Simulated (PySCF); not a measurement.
Method: PBE0-D3(BJ)/def2-TZVP // PBE-D3(BJ)/def2-SVP (PySCF). All species are isolated molecules in the gas phase. One relaxed conformer stands for a flexible species; it need not be the lowest. Excitations are Tamm–Dancoff values on a coarser integration grid. The basis has no diffuse functions, so Rydberg states are missing or too high.

Reference species (SMILES): `[F][GeH2][F]` (neutral, multiplicity 1).

The LUMO comes out as -0.11 eV and the HOMO–LUMO gap is 9.96 eV. The T1 excitation (TDA) is 7.53 eV.

Changed species: `[F][GeH2][GeH2][GeH2][GeH2][GeH2][GeH2][GeH2][GeH2][F]` (n = 8; the reference has n = 1).

### Question
What does the change do to the LUMO, HOMO–LUMO gap and T1 excitation (TDA)?

### Answer
the LUMO falls by 1.58 eV, to -1.69 eV; the HOMO–LUMO gap drops by 4.38 eV, to 5.58 eV; the T1 excitation (TDA) decreases by 3.27 eV, to 4.26 eV.
